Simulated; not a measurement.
System: B$_{2}$, charge 0, triplet. B2 (SMILES [B][B], triplet).
B3LYP-D3(BJ)/def2-TZVP minimum from the program:
```xyz
2

B      0.0000     0.0000    -0.7840
B      0.0000     0.0000     0.7840
```
Charge 0, spin multiplicity 3.

Total energies in cc-pVTZ, 6 correlated electrons, 2 frozen orbitals. UHF or UKS for unpaired electrons; spin-orbit terms are left out. Cores are frozen in correlated methods. No relativity. The UHF reference of B2 ([B][B], triplet) is spin-contaminated (<S^2> up to 0.91 over the pure value in the sets run).

```
method    program  energy (Eh)  minus CCSDTQ (mEh)
--------  -------  -----------  ------------------
HF        unnamed    -49.15139              147.45
MP2       unnamed    -49.24883               50.02
CCSD      unnamed    -49.28070               18.14
CCSD(T)   unnamed    -49.29054                8.30
CCSDT(Q)  unnamed    -49.29920               -0.36
CCSDTQ    unnamed    -49.29884                0.00
```

Rough core times of the program's runs on a shared machine: CCSD(T) 50 s, CCSDT(Q) 3 min, CCSDTQ 60 min.
